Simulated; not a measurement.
Four-centre ligand exchange

Start structure (CH₆AlClO, singlet), relaxed at PBE0-D4/def2-TZVP:

Al1  (0.597, -0.235, 0.181)
O2  (1.702, 0.670, -0.728)
C3  (-0.991, -0.957, -0.645)
Cl4  (1.120, -0.738, 2.163)
H5  (-0.414, 1.966, 0.597)
H6  (-0.614, 1.651, 1.249)
H7  (2.534, 0.982, -0.377)
H8  (-1.836, -0.959, 0.049)
H9  (-1.271, -0.386, -1.533)
H10  (-0.827, -1.993, -0.956)
(Å)

The step: CH₄AlClO ([CH3][Al]([OH])[Cl]) + H₂ → CH₄AlCl ([CH3][AlH][Cl]) + H₂O (still joined by a long Al–O bond); bonds formed: Al1–H6, O2–H5; bonds broken: H5–H6; bonds weakened to dative contacts: Al1–O2. Basis: def2-TZVPP and def2-QZVPP; cores frozen in the correlated methods. Extrapolation: Hartree–Fock as exp(−7.88 √X), correlation as X^−2.97. Energies below are by CCSD(T) at an estimated basis limit (MP2 extrapolated from triple and quadruple zeta, plus CCSD(T) − MP2 in triple zeta).

(1) What are the electronic barrier and the energy of the step, from the start structure to the end structure? (To be estimated.)

The T1 diagnostic stays at or below 0.011.

## Answers

(1) Computed: Barrier 111.5 kJ/mol; step energy 36.8 kJ/mol (uphill); reverse barrier, their difference, 74.7 kJ/mol. Barrier and step energy count from the start structure, the reverse barrier from the end structure.

The saddle point: One imaginary mode of 1214i cm⁻¹.
```tsv
pair	start (Å)	saddle (Å)	end (Å)
Al1–H6	2.48	1.76	1.59
O2–H5	2.81	1.23	0.96
Al1–O2	1.69	1.85	2.01
H5–H6	0.75	1.07	2.67
```

Zero-point energy (harmonic, PBE0-D4): ZPE is 167.7 kJ/mol at the start and 172.4 kJ/mol at the saddle, so the barrier goes from 111.5 to 116.1 kJ/mol.

Labels in which every atom is bracketed show which atoms are joined, not bond orders.

For scale, one of the runs: CCSD(T)/def2-TZVPP, 230 basis functions, launched by `dft run in.yaml --threads 4 --pin off --events-out ev --progress --plain --max-ram 9574MiB`. Time: 69 s of wall clock on 4 CPU threads of an Arm Neoverse V1; the host was shared. Peak host memory: 3.8 GiB.
